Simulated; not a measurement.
One change: `CC1=CC(C)=[O+][Sn-]([CH3])[O]1` becomes `CC1=CC(C)=[O+][Sn-]([Cl])[O]1`.

PBE0-D4/def2-TZVP geometries, multiplicity 1.

Elements past krypton have def2 core potentials.

| property | `CC1=CC(C)=[O+][Sn-]([CH3])[O]1` |
| --- | --- |
| HOMO energy (B3LYP/def2-TZVPP) / eV | -5.65 |
| size of the dipole moment (PBE/def2-TZVPP) / D | 2.51 |
| size of the dipole moment (ωB97M-V/def2-TZVPP) / D | 2.65 |
| LUMO energy (ωB97M-V/def2-TZVPP) / eV | 0.53 |
| LUMO energy (PBE0/def2-TZVPP) / eV | -1.53 |
| HOMO–LUMO gap (PBE0/def2-TZVPP) / eV | 4.28 |

(1) What does the change do to each property? (Estimate.)

Answers

(1) Computed: 
```json
{"property": "HOMO energy (B3LYP/def2-TZVPP) / eV", "`CC1=CC(C)=[O+][Sn-]([Cl])[O]1`": "-6.96", "shift": "-1.31"}
{"property": "size of the dipole moment (PBE/def2-TZVPP) / D", "`CC1=CC(C)=[O+][Sn-]([Cl])[O]1`": "3.80", "shift": "1.29"}
{"property": "size of the dipole moment (ωB97M-V/def2-TZVPP) / D", "`CC1=CC(C)=[O+][Sn-]([Cl])[O]1`": "3.98", "shift": "1.33"}
{"property": "LUMO energy (ωB97M-V/def2-TZVPP) / eV", "`CC1=CC(C)=[O+][Sn-]([Cl])[O]1`": "0.21", "shift": "-0.32"}
{"property": "LUMO energy (PBE0/def2-TZVPP) / eV", "`CC1=CC(C)=[O+][Sn-]([Cl])[O]1`": "-1.84", "shift": "-0.31"}
{"property": "HOMO–LUMO gap (PBE0/def2-TZVPP) / eV", "`CC1=CC(C)=[O+][Sn-]([Cl])[O]1`": "5.30", "shift": "1.02"}
```

With PBE0 the HOMO falls by 1.33 eV and the LUMO falls by 0.31 eV, so the gap widens by about 1.02 eV. PBE moves the HOMO by -1.24 eV and ωB97M-V by -1.33 eV. Dipoles are sizes alone; their direction can turn.

Positive LUMOs are unbound, so they and the gaps depend on the basis.

B3LYP here is the variant with VWN-RPA as its local correlation; programs differ in this.

Wall-clock times of runs on species here (16 to 19 atoms): PBE0-D4/def2-TZVPP single point (2 runs), 4.1 to 6 s each; B97M-V/def2-TZVPP single point (2 runs), 6.5 to 7.5 s each; wB97M-V/def2-TZVPP single point (2 runs), 10 s each; PBE0-D4/def2-TZVP relaxation (2 runs), 25 s to 1.8 min each. They ran on one NVIDIA H100 GPU, with 4 to 5 threads of AMD EPYC 7R13. The hosts and some GPUs were shared with other jobs. The program was a development build.
